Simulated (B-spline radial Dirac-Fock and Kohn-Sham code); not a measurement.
Core and valence levels of Lr¹⁴⁺

System: lawrencium as Lr¹⁴⁺ in the configuration [Xe] 4f14 5d10 5f8 6s2 6p1; nuclear rms radius 5.9465 fm (A = 266).

The run's input, task.json:

```json
{"items": [{
  "Z": 103,
  "q": 14,
  "cfg": [[1, 0, 2], [2, 0, 2], [2, 1, 6], [3, 0, 2], [3, 1, 6], [3, 2, 10], [4, 0, 2], [4, 1, 6], [4, 2, 10], [4, 3, 14], [5, 0, 2], [5, 1, 6], [5, 2, 10], [5, 3, 8], [6, 0, 2], [6, 1, 1]],
  "A": 266,
  "rrms": 5.9465,
  "do": ["binding"]
}]}
```

Launch: `python xray_run.py task.json out`

Level of theory: Dirac-Fock ΔSCF + Breit + QED; a radial atomic solver. Correlation and solid-state effects are left out. Energies are counted from the vacuum level.

All terms are in eV, carry their sign (relaxation lowers the binding energy) and add up to the binding energy; ⟨r⟩ is the mean radius of the orbital in the initial state.

| subshell | −ε (Koopmans) | relaxation | Breit | QED | binding energy | ⟨r⟩ (bohr) |
| --- | --- | --- | --- | --- | --- | --- |
| K (1s) | 154461.5 | -111.19 | -718.58 | -385.76 | 153245.9 | 0.011 |
| L1 (2s) | 30609.0 | -64.10 | -95.20 | -69.02 | 30380.7 | 0.047 |
| L2 (2p1/2) | 29630.0 | -70.98 | -158.15 | -9.82 | 29391.1 | 0.037 |
| L3 (2p3/2) | 22794.0 | -62.06 | -75.72 | -9.90 | 22646.3 | 0.049 |
| M1 (3s) | 8294.2 | -34.73 | -19.90 | -16.07 | 8223.5 | 0.123 |
| M2 (3p1/2) | 7842.9 | -36.70 | -33.24 | -2.78 | 7770.2 | 0.115 |
| M3 (3p3/2) | 6208.4 | -31.84 | -14.93 | -2.81 | 6158.8 | 0.136 |
| M4 (3d3/2) | 5516.0 | -36.01 | -14.07 | 1.00 | 5467.0 | 0.117 |
| M5 (3d5/2) | 5211.8 | -34.52 | -9.39 | 0.29 | 5168.1 | 0.123 |
| N1 (4s) | 2495.1 | -14.76 | -5.00 | -4.45 | 2470.9 | 0.265 |
| N2 (4p1/2) | 2282.5 | -15.10 | -8.41 | -0.66 | 2258.3 | 0.262 |
| N3 (4p3/2) | 1827.5 | -12.64 | -3.25 | -0.71 | 1810.9 | 0.301 |
| N4 (4d3/2) | 1495.7 | -13.17 | -2.68 | 0.31 | 1480.2 | 0.294 |
| N5 (4d5/2) | 1416.0 | -12.49 | -1.50 | 0.13 | 1402.1 | 0.305 |
| N6 (4f5/2) | 979.0 | -13.86 | -0.42 | 0.32 | 965.0 | 0.286 |
| N7 (4f7/2) | 956.7 | -13.49 | 0.11 | 0.24 | 943.6 | 0.291 |
| O1 (5s) | 804.8 | -4.48 | -1.32 | -1.22 | 797.8 | 0.536 |
| O2 (5p1/2) | 712.3 | -4.32 | -2.14 | -0.15 | 705.7 | 0.551 |
| O3 (5p3/2) | 590.1 | -3.24 | -0.74 | -0.16 | 586.0 | 0.625 |
| O4 (5d3/2) | 451.5 | -2.83 | -0.50 | 0.09 | 448.2 | 0.668 |
| O5 (5d5/2) | 432.6 | -2.56 | -0.23 | 0.05 | 429.9 | 0.692 |
| O6,7 (5f) | 272.4 | -1.72 | 0.08 | 0.06 | 270.8 | 0.817 |
| P1 (6s) | 311.2 | -0.67 | -0.37 | -0.35 | 309.8 | 1.050 |
| P2,3 (6p) | 258.6 | -0.40 | -0.33 | -0.04 | 257.8 | 1.240 |

For the deepest level, K (1s), the Breit terms make up -0.469 % of the binding energy, QED -0.252 % and orbital relaxation -0.073 %.

Spin-orbit splittings: 2p 6744.7 eV, 3p 1611.4 eV, 3d 298.8 eV, 4p 447.5 eV, 4d 78.06 eV, 4f 21.42 eV, 5p 119.8 eV, 5d 18.33 eV.

Going to the tabulated ground configuration of the next ion removes an electron from P2,3 (6p), computed at 257.8 eV. NIST lists 290 ± 15 eV as the ionisation energy of this species (theoretical), +32.22 eV from the computed value. Where a p, d or f shell is open in either ion the computed value averages over both j values and all terms, while the table refers to the lowest levels; that difference holds spin-orbit splitting (largest in heavy or highly charged ions), term energies where several electrons share open shells, and correlation, and it can reach 10 % or more.
